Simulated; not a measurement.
Program: an electronic-structure code.

input.yaml

```yaml
crystal:
  lattice:
    - [0.0, 5.43, 5.43]
    - [5.43, 0.0, 5.43]
    - [5.43, 5.43, 0.0]
  atoms:
    - { symbol: Si, position: [-2.73e-06, 0.00016996, -0.00039727] }
    - { symbol: Si, position: [0.12350133, 0.12362769, 0.12320202] }
    - { symbol: Si, position: [0.00336812, 0.00338347, 0.49634103] }
    - { symbol: Si, position: [0.12357052, 0.12367691, 0.62903832] }
    - { symbol: Si, position: [0.00324942, 0.49679494, 0.00310886] }
    - { symbol: Si, position: [0.12350579, 0.62960925, 0.12321103] }
    - { symbol: Si, position: [0.00338216, 0.49686659, 0.49635217] }
    - { symbol: Si, position: [0.13735175, 0.62096695, 0.62069528] }
    - { symbol: Si, position: [0.49665506, 0.00332156, 0.0031656] }
    - { symbol: Si, position: [0.62943701, 0.12364071, 0.12323978] }
    - { symbol: Si, position: [0.49675227, 0.00342866, 0.49638887] }
    - { symbol: Si, position: [0.62091749, 0.13736051, 0.62073726] }
    - { symbol: Si, position: [0.49666037, 0.49681126, 0.00318542] }
    - { symbol: Si, position: [0.62087058, 0.62096228, 0.13717558] }
    - { symbol: Si, position: [0.5000477, 0.50003566, 0.49989199] }
    - { symbol: Si, position: [0.62092135, 0.62096956, 0.62075123] }
    - { symbol: Ti, position: [0.75002921, 0.75008824, 0.74977794] }
basis:
  ecutwfc: 420.0
kpoints:
  mp_grid: { grid: [2, 2, 2] }
hamiltonian:
  xc: pbe
  pseudopotentials: { kind: paw, paw: { folder: soft_1 } }
scf:
  occupations: { method: gaussian, width: 0.05 }
  lower_state_search: "off"
  max_iter: 89
neb:
  images: 3
  f_tol: 0.05
  max_iterations: 8
  order_check: false
  max_displacement: 0.5
  optimiser: fire
  final_atoms:
    - { symbol: Si, position: [-0.01242833, 0.00433073, 0.00421353] }
    - { symbol: Si, position: [0.12146814, 0.12857403, 0.12847774] }
    - { symbol: Si, position: [0.00122529, -0.00405816, 0.50158065] }
    - { symbol: Si, position: [0.12152993, 0.12856334, 0.62179134] }
    - { symbol: Si, position: [0.00123502, 0.50168456, -0.00418044] }
    - { symbol: Si, position: [0.12150936, 0.62191639, 0.12846327] }
    - { symbol: Si, position: [0.00131751, 0.50171043, 0.50161571] }
    - { symbol: Si, position: [0.12468666, 0.6253554, 0.6252255] }
    - { symbol: Si, position: [0.50386067, 0.00434089, 0.00422218] }
    - { symbol: Si, position: [0.62489893, 0.12518006, 0.12502699] }
    - { symbol: Si, position: [0.5038764, 0.00443374, 0.4877814] }
    - { symbol: Si, position: [0.62808418, 0.12856435, 0.6218005] }
    - { symbol: Si, position: [0.50386239, 0.48793854, 0.00430305] }
    - { symbol: Si, position: [0.6280806, 0.62192469, 0.12846514] }
    - { symbol: Si, position: [0.49531357, 0.50171532, 0.5016217] }
    - { symbol: Si, position: [0.62811396, 0.62194269, 0.62179708] }
    - { symbol: Ti, position: [0.3748202, 0.87524288, 0.87510146] }
  spring: -5.0
```

Command:

```bash
$ dft run input.yaml --threads 1 --pin off --max-ram 3072MiB --backend cpu --events-out ev --progress --plain --runs-dir out
```

Problem. Does this input run?

Solution. The input was rejected before any iteration.

```
Error: invalid value for `neb.spring`: must be finite and > 0; got -5 eV/Å²
```

The PBE path search behind this (17 atoms in its input) lasted 0.03 s of wall time on one thread of Arm Neoverse V2. The host was shared, so the time is rough. The program was a development build.
